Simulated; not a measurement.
Lr46+, 57 electrons, occupied as [Kr] 4d10 4f11.

All-electron calculation, scalar-relativistic Kohn-Sham, BLYP, spin-polarised, spherical densities, finite nucleus; open shells are filled with parallel spins first (spin-orbit coupling, left out, can overturn this in heavy ions); Fermi nuclear charge, rms radius 5.95 fm (estimated from 0.836 A^(1/3) + 0.57 fm). Program: a radial shooting solver on a logarithmic mesh with Libxc functionals.

Energy parts (eV):
part                       energy
total                  -986039.20
kinetic                1233004.46
electron-nucleus      -2448501.03
Hartree                 243226.17
exchange-correlation    -13768.81

Orbitals (lengths in bohr, moments of r in powers of bohr; r(max) is where P^2 peaks):
| orbital | occ. | eigenvalue (eV) | r(max) |
|---|---|---|---|
| 1s down | 1 | -155665.2 | 0.006492 |
| 1s up | 1 | -155665.2 | 0.006492 |
| 2s up | 1 | -31972.05 | 0.04014 |
| 2s down | 1 | -31971.87 | 0.04014 |
| 2p up | 3 | -25718.80 | 0.03565 |
| 2p down | 3 | -25718.60 | 0.03565 |
| 3s up | 1 | -9706.890 | 0.1146 |
| 3s down | 1 | -9702.135 | 0.1146 |
| 3p up | 3 | -8009.260 | 0.1203 |
| 3p down | 3 | -8003.950 | 0.1203 |
| 3d up | 5 | -6796.468 | 0.09891 |
| 3d down | 5 | -6792.280 | 0.09887 |
| 4s up | 1 | -3873.338 | 0.2513 |
| 4s down | 1 | -3866.243 | 0.2513 |
| 4p up | 3 | -3302.570 | 0.2728 |
| 4p down | 3 | -3296.153 | 0.2729 |
| 4d up | 5 | -2831.744 | 0.2728 |
| 4d down | 5 | -2825.396 | 0.2729 |
| 4f up | 7 | -2385.525 | 0.2281 |
| 4f down | 4 | -2378.004 | 0.2283 |

The highest occupied level is 4f down at -2378.0 eV. The density falls to 0.001 e/bohr^3 at r = 0.89 bohr. Summed over all electrons, <r^2> = 2.897 bohr^2, which gives a Langevin (diamagnetic) susceptibility term of -2.29 x 10^-6 cm^3/mol.

The run behind this took 0.2 s on one thread (processor not recorded).
